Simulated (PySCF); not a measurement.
# Er(NC)3 at several levels of theory

Computed with PySCF 2.14.0 (density fitting, no spin-orbit coupling) at the geometry relaxed with PBE0:

```xyz
7
Er(NC)3 (singlet in the valence; each metal's 4f electrons, 11 of them, lie in its core potential, out of spins and levels)
Er    0.0000    0.0000    0.0000
N     2.1726    0.0000    0.0000
C     3.3596    0.0000    0.0000
N    -1.0863    1.8815    0.0000
C    -1.6798    2.9095    0.0000
N    -1.0863   -1.8815    0.0000
C    -1.6798   -2.9095    0.0000
```

```csv
level,basis,state,HOMO (eV),gap (eV),charge on Er1 (e),population of f-type functions on Er1 (polarisation alone where 4f lies in the core),dipole about the centre of mass (D),largest force component (eV/Å)
PBE0,"Er lcecp-1-SVP with ECP57, N def2-SVP, C def2-SVP",singlet,-8.81,5.32,1.37,0.05,0.00,0.01
r2SCAN,the same,singlet,-7.61,3.78,1.36,0.05,0.00,0.45
PBE0,"Er lcecp-1-TZVP with ECP57, N def2-TZVP, C def2-TZVP",singlet,-8.95,5.45,1.83,0.05,0.00,0.93
```

In the lcecp rows the 4f levels are missing from HOMO and gap, and the state counts the valence alone.

Charges are Mulliken's, which hang on the basis. The relaxation used the grid (50, 194), these runs (75, 302) or, all-electron (x2c bases, spin-free X2C Hamiltonian), (99, 590).

(1) What does M06-L with Er lcecp-1-SVP with ECP57, N def2-SVP, C def2-SVP give here?

An lcecp potential fixes the number of 4f electrons, so in runs with it no electron can move into or out of that shell.

## Answers

(1) state singlet, HOMO (eV) -7.47, gap (eV) 4.06, charge on Er1 (e) 1.50, population of f-type functions on Er1 (polarisation alone where 4f lies in the core) 0.05, dipole about the centre of mass (D) 0.00, largest force component (eV/Å) 0.40. Time: 10 s on 2 threads of Arm Neoverse V1, with other jobs on the host, from an already converged density.
